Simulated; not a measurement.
Input (PBE/def2-TZVP):

Input:
```yaml
crystal:
  periodic: [false, false, false]
  atoms:
    - {symbol: Sn, position_ang: [-0.00000000, -0.00000000, -0.28788838]}
    - {symbol: F, position_ang: [0.00000000, 0.00000000, 1.59937991]}
basis:
  gaussian:
    orbitals: def2-TZVP
hamiltonian:
  xc: {name: PBE}
total_charge: 1
relax: {f_tol: 0.003, max_steps: 100}
```

End of the output:

```
integrals: 0.01 GiB planned
544 factors; their error is unknown
mean field: 0.15 GiB planned
mean field evaluation 1: about -8518.4796 eV, gradient 1.2e2 eV
mean field evaluation 2: about -8215.6102 eV, gradient 2.5e2 eV
mean field evaluation 4: about -8538.5737 eV, gradient 3.6e1 eV
mean field evaluation 8: about -8540.4214 eV, gradient 5.8e-1 eV
mean field evaluation 16: about -8540.4201 eV, gradient 6.1e-5 eV
mean field -8540.42013513 eV, -313.8546510612 hartree, gradient 6.0e-5 eV, S^2 0.000000; 0 other end points of the search recorded, 0 dependent functions left out
the calculation of the forces begins
reference -8540.42016328 eV, -313.8546520957 hartree; 15, 15 occupied and 66, 66 virtual orbitals, 544 factors
relax step   1: F+E_penalty+E_count = -8540.42013513 eV  Δ(F+E_penalty+E_count) = +0.000e0 eV  max|allowed force component| = 3.281e-1 eV/Å  Δτ_max = 0.0000 Å  (27 SCF iters, accepted)
these checks for a lower state are left out or cut short: starts, cluster_reference, orbital_swaps, neighbouring_geometries, increment
integrals: 0.01 GiB planned
544 factors; their error is unknown
mean field: 0.15 GiB planned
mean field -8540.42208697 eV, -313.8547227903 hartree, gradient 7.5e-6 eV, S^2 0.000000; 0 other end points of the search recorded, 0 dependent functions left out
the calculation of the forces begins
reference -8540.42211522 eV, -313.8547238285 hartree; 15, 15 occupied and 66, 66 virtual orbitals, 544 factors
relax step   2: F+E_penalty+E_count = -8540.42208697 eV  Δ(F+E_penalty+E_count) = -1.952e-3 eV  max|allowed force component| = 5.095e-2 eV/Å  Δτ_max = 0.0052 Å  (28 SCF iters, accepted)
these checks for a lower state are left out or cut short: starts, cluster_reference, orbital_swaps, neighbouring_geometries, increment
integrals: 0.01 GiB planned
544 factors; their error is unknown
mean field: 0.15 GiB planned
mean field evaluation 32: about -8540.4221 eV, gradient 7.6e-6 eV
mean field -8540.42213699 eV, -313.8547246284 hartree, gradient 7.5e-6 eV, S^2 0.000000; 0 other end points of the search recorded, 0 dependent functions left out
the calculation of the forces begins
reference -8540.42216526 eV, -313.8547256673 hartree; 15, 15 occupied and 66, 66 virtual orbitals, 544 factors
relax step   3: F+E_penalty+E_count = -8540.42213699 eV  Δ(F+E_penalty+E_count) = -5.002e-5 eV  max|allowed force component| = 5.974e-4 eV/Å  Δτ_max = 0.0010 Å  (30 SCF iters, accepted)
integrals: 0.01 GiB planned
544 factors; their error is unknown
mean field: 0.15 GiB planned
mean field -8540.42213699 eV, -313.8547246284 hartree, gradient 1.8e-5 eV, S^2 0.000000; 1 other end points of the search recorded, 0 dependent functions left out
the calculation of the forces begins
reference -8540.42216526 eV, -313.8547256673 hartree; 15, 15 occupied and 66, 66 virtual orbitals, 544 factors
Total energy: -8540.42216526 eV, -313.8547256673 hartree
Atom 0 at     0.000000     0.000000    -0.294044 Å, force     0.000000     0.000000    -0.000597 eV/Å
Atom 1 at    -0.000000    -0.000000     1.605535 Å, force    -0.000000    -0.000000     0.000597 eV/Å
Dipole moment:    -0.000000     0.000000    -0.698630 e Å
```
